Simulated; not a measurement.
Results of a calculation; reference values are marked as such.
Hs5+, 103 electrons, occupied as [Rn] 5f14 6d3. Level of theory: Dirac Kohn-Sham, PBE, spin-unpolarised, spherical densities, finite nucleus; open shells are shared between the two j in proportion to 2j + 1; Fermi nuclear charge, rms radius 5.97 fm (estimated from 0.836 A^(1/3) + 0.57 fm) (a radial shooting solver on a logarithmic mesh with Libxc functionals).

Radial electron density D(r) = 4 pi r^2 rho(r):

r (bohr),D(r) (e/bohr)
0.001783,102.2
0.002397,129.4
0.003223,156.5
0.004334,178.3
0.005873,188.8
0.007896,184.0
0.01062,169.0
0.01427,159.7
0.01919,173.2
0.02601,205.0
0.03497,216.1
0.04701,190.8
0.06321,181.9
0.08566,215.1
0.1152,198.8
0.1548,150.2
0.2082,166.5
0.2821,138.0
0.3793,73.62
0.51,67.02
0.6857,54.01
0.9293,30.46
1.249,15.83
1.68,6.214
2.258,1.568
3.061,0.2079
4.115,0.01117
5.533,0.0001418

D(r) has 5 maxima, at r = 0.00616, 0.0328, 0.0943, 0.224, 0.518 bohr, and minima at 0.0143, 0.0574, 0.162, 0.445 bohr, inside which lie 2.21, 10.60, 30.28, 63.54 electrons.

Timing: the calculation behind this took 0.15 s of wall time on one thread (processor not recorded).
